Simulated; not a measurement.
Results of a calculation; reference values are marked as such.
Exchange energies: the exact (Fock) value of the Kohn-Sham orbitals and density-functional approximations, as 100 (|E| - |E exact|)/|E exact|, negative where the magnitude is too small. Species: He [He]; Am [Rn] 5f7 7s2; Zn [Ar] 3d10 4s2; C3+ [He] 2s1; Si2+ [Ne] 3s2. Level of theory: non-relativistic Kohn-Sham, LDA (Slater exchange, Perdew-Wang correlation), spin-polarised, spherical densities, point nucleus (a radial shooting solver on a logarithmic mesh with Libxc functionals). Every spin shell is full or empty, so the densities are truly spherical. Functionals are evaluated on that one density, not self-consistently.

\begin{tabular}{lrrrrr}
functional & He & Am & Zn & C3+ & Si2+ \\ \hline
exact (hartree) & -0.997931 & -454.658 & -69.3717 & -3.91930 & -19.7002 \\
LDA & -13.65 & -3.50 & -5.59 & -13.31 & -8.30 \\
RPBE & +0.90 & -0.22 & +0.28 & +0.33 & +0.19 \\
PW91 & -0.53 & +0.05 & +0.42 & -0.97 & -0.03 \\
OPTX & +0.31 & +2.10 & +1.06 & -0.15 & +0.04 \\
AM05 & -10.39 & -3.34 & -5.07 & -10.39 & -7.19 \\
SOGGA & -5.58 & -1.67 & -2.32 & -5.76 & -3.59 \\
EV93 & +5.31 & -0.54 & +0.58 & +4.38 & +1.63 \\
revTPSS & +0.56 & -0.88 & -0.38 & +0.24 & -0.31 \\
MS2 & +0.88 & -0.66 & -0.02 & +0.43 & +0.23 \\
Tao-Mo & +0.88 & -0.82 & -0.22 & +0.50 & +0.03 \\
MVS & +0.72 & +0.04 & +0.25 & -0.24 & -0.24 \\
\end{tabular}

Timing: 5 timed runs behind this needed 0.11 to 0.49 s of wall time each (median 0.17 s), on one thread (processor not recorded).
